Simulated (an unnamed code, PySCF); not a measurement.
Isomers of C3H4Cl2. Isolated molecules, 0 K electronic values unless said otherwise. Strings in code marks are SMILES.

Quantity: electronic energy of isomers of C3H4Cl2 relative to `C/C(Cl)=C\Cl`, in kJ/mol.

Level 1: frozen-core CCSD(T)/cc-pVTZ // B3LYP-D3(BJ)/def2-TZVP (unnamed code)
Level 2: B3LYP/6-31G* // B3LYP-D3(BJ)/def2-TZVP (PySCF)
Level 3: BP86/6-31G* // B3LYP-D3(BJ)/def2-TZVP (PySCF)
Level 4: HF/cc-pVTZ // B3LYP-D3(BJ)/def2-TZVP (unnamed code)

```json
[
 {"species": "`CC=C(Cl)Cl`", "level 2": "13.52", "level 3": "11.85", "level 4": "16.49"},
 {"species": "`ClC1(Cl)CC1`", "level 2": "56.4", "level 3": "50.7", "level 4": "58.8"}
]
```

Problem. What does level 1 give for each?

Solution. 
- `CC=C(Cl)Cl`: 12.88
- `ClC1(Cl)CC1`: 53.4
